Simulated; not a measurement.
`CN[SiH](N)N` → `C[Si](N)(N)N`  (isomerisation)

Isolated molecules relaxed with PBE0-D4/def2-TZVP; ΔE leaves out vibrations. CCSD(T)/CBS adds triple-zeta CCSD(T) − MP2 to the extrapolated MP2 energy (def2 sets, frozen cores). One conformer a species, not always the lowest.

`CN[SiH](N)N`:

```xyz
14

C    -0.886    0.135    1.853
N     0.129    0.505    0.894
Si    0.085    0.235   -0.793
N    -0.557   -1.344   -0.985
N     1.666    0.665   -1.308
H    -0.443   -0.237    2.784
H    -1.499   -0.665    1.436
H    -1.556    0.965    2.111
H     0.731    1.252    1.203
H    -0.807    1.071   -1.649
H    -1.020   -1.601   -1.841
H    -0.148   -2.144   -0.529
H     1.822    0.937   -2.264
H     2.481    0.226   -0.913
```

`C[Si](N)(N)N`:

Z-matrix (Å, degrees):
```
C
Si 1 1.869
H 1 1.092 2 110.8
H 1 1.092 2 110.8 3 120.1
H 1 1.095 2 111.8 3 -120.0
N 2 1.722 1 105.3 3 55.0
N 2 1.722 1 105.3 3 -175.4
N 2 1.714 1 119.3 3 -60.2
H 6 1.007 2 120.2 1 -179.5
H 6 1.007 2 120.1 1 35.8
H 7 1.007 2 120.1 1 179.3
H 7 1.007 2 120.1 1 -36.0
H 8 1.006 2 120.2 1 -73.8
H 8 1.006 2 120.2 1 73.8
```

```csv
species,CCSD(T)/CBS(def2) energy (Eh)
`CN[SiH](N)N`,-496.75197
`C[Si](N)(N)N`,-496.78546
```

Work out ΔE.

ΔE = (-496.78546) − (-496.75197) = -0.03349 Eh = -21.0 kcal/mol.

Largest T1 diagnostic among the species: 0.010.

In def2-TZVPP, CCSD(T) changes the Hartree–Fock value by −1.8 kcal/mol (the triples alone add −0.1 kcal/mol) and MP2 changes it by −2.7 kcal/mol.

Wall-clock times of runs on species here (14 atoms): PBE0-D4/def2-TZVPP single point (2 runs), 2.9 to 3.5 s each; PBE0-D4/def2-TZVP relaxation (2 runs), 28 to 34 s each; PBE0-D4/def2-TZVP vibrational analysis, 2.9 min; CCSD(T)/def2-TZVPP single point (2 runs), 2.7 to 4.9 min each. They ran on 4 threads of Arm Neoverse V1 or Intel Xeon at 2.8 GHz. The hosts were shared with other jobs. The program was a development build.
